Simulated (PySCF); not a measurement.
The PySCF input:
```python
from pyscf import gto, scf, dft

mol = gto.M(
    atom='''
C     0.20574489    1.14318544   -0.97956683
C    -0.02989780   -0.04991104    0.06152637
C    -0.43018513   -1.26219003   -0.76917601
C     1.29005265   -0.20716571    0.81104026
N    -1.05423416    0.35873275    0.90637406
H     1.00655245    0.84195015   -1.64697793
H     0.48475247    2.04331860   -0.44089571
H    -0.70756952    1.31387029   -1.54091451
H    -0.59128334   -2.11207915   -0.10547251
H     0.35306735   -1.51735595   -1.47639955
H    -1.35095128   -1.09528989   -1.32423884
H     1.19243972   -1.01966382    1.53141538
H     1.56358727    0.69258576    1.35783992
H     2.09417685   -0.44633328    0.12196498
H    -0.85952751    0.89560451    1.73992862
H    -2.01989297    0.14875166    0.69618889
''',
    basis='6-31g*',
    charge=1,
    spin=1,
    verbose=4,
)

mf = dft.UKS(mol)
mf.xc = 'lda,vwn'
mf = mf.density_fit(auxbasis='def2-universal-jkfit')
mf.kernel()
```

Q: What <S^2> does DF-SVWN5/6-31G* (PySCF) give?

A: 0.751

Q: What total energy does DF-SVWN5/6-31G* give?

A: -211.5129 Eh

Q: What number of basis functions does DF-SVWN5/6-31G* give?

A: 92

Q: What Mulliken (on the basis functions themselves) charges in atom order does DF-SVWN5/6-31G* give?

A: C1 -0.50, C2 0.06, C3 -0.56, C4 -0.55, N5 -0.49, H6 0.26, H7 0.24, H8 0.24, H9 0.25, H10 0.25, H11 0.23, H12 0.25, H13 0.23, H14 0.25, H15 0.43, H16 0.43

Q: Estimate the nuclear repulsion energy that DF-SVWN5/6-31G* returns for this input.

A: 200.8313 Eh

Q: Estimate the HOMO energy that DF-SVWN5/6-31G* returns for this input.

A: -12.33 eV

These values belong to the state on which the SCF converged, which isn't shown to be the lowest.
